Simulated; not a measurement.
Reactions of C2H8OSi, SMILES `CC(O)[SiH3]`.

Calculated with an electronic-structure code (gas phase, PBE0-D4/def2-TZVP geometries, no zero-point term in ΔE). CBS: MP2 limit from def2 TZ/QZ plus the TZ coupled-cluster correction, frozen cores. This one scheme is used for every species. def2 core potentials past Kr. For Br, Ga, Te outer-core shells are correlated without core-valence functions, which leaves a few kJ/mol of doubt a bond. Scalar relativity is left out up to krypton. One conformer a species, not always the lowest.

```
                                                                  reaction  MP2/CBS(def2) (eV)  HF/CBS(def2) (eV)
                                        `CC(O)[SiH3]` → ethanol + `[SiH2]`                2.43               1.97
                 `CC(O)[SiH3]` + `BN[SiH2]F` → `BN[SiH2][SiH3]` + `CC(O)F`                1.84               1.71
                                       `CC(O)[SiH3]` + H₂ → ethanol + SiH₄               -0.37              -0.74
     `CC(O)[SiH3]` + `[CH3][AlH][S]CF` → `[CH3][AlH][S][SiH3]` + `CC(O)CF`               -1.35              -1.38
                     `CC(O)[SiH3]` + `OB(O)Cl` → `OB(Cl)O[SiH3]` + ethanol               -1.15              -1.41
                            `CC(O)[SiH3]` + H₂Te → `CC([SiH3])[TeH]` + H₂O               -0.96              -0.40
                                               `CC(O)[SiH3]` → `CO[SiH2]C`               -1.53              -1.66
                           `CC(O)[SiH3]` + `C#CS` → `C#CS[SiH3]` + ethanol               -0.90              -0.89
`CC(O)[SiH3]` + `C[O][Ga]([OH])[Br]` → `C[O][Ga]([Br])[O][SiH3]` + ethanol               -1.25              -1.55
                               `CC(O)[SiH3]` + `NC=O` → `CC(O)NC=O` + SiH₄                0.14               0.04
```

Give the CCSD(T)/CBS values in the same order. (Estimate.)

The program gave: 2.23, 1.68, -0.43, -1.31, -1.14, -0.79, -1.48, -0.84, -1.23, 0.11 eV.

Largest T1 diagnostic: 0.016, for `NC=O`.

Wall-clock times of runs on species here (2 to 13 atoms): PBE0-D4/def2-TZVP relaxation (23 runs), 0.15 to 71 s each on 2 to 4 threads, plus one NVIDIA H100 GPU for 2 of the runs; PBE0-D4/def2-TZVP vibrational analysis (18 runs), 0.15 s to 9.2 min each on 2 to 4 threads, plus one NVIDIA H100 GPU for one of the runs. They ran on various AMD EPYC, Arm Neoverse and Intel Xeon processors (where recorded). Some hosts and some GPUs were shared, so the times are rough. The program was a development build.
